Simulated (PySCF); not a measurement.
Si₂, triplet, geometry from GFN2-xTB.

PySCF was given this input:
```python
from pyscf import gto, scf, dft

mol = gto.Mole()
mol.atom = '''
    Si   -0.000000   -0.000000   -1.087058
    Si    0.000000    0.000000    1.087058
'''
mol.basis = 'aug-cc-pvdz'
mol.charge = 0
mol.spin = 2
mol.verbose = 4
mol.build()

mf = dft.UKS(mol)
mf.xc = 'pbe'
mf.grids.atom_grid = (99, 590)
mf.grids.prune = None
mf.kernel()
```

Q: Estimate the HOMO energy that PBE/aug-cc-pVDZ returns for this input.

A: -4.95 eV

Q: Give the total energy at the level PBE/aug-cc-pVDZ.

A: -578.5635 Eh

These values belong to the state on which the SCF converged. Its π levels are split, as in the low-lying ³Πu state (three π electrons and one σ electron), whereas the known ground state of Si₂ is ³Σg⁻. The HOMO is a spin-down orbital.
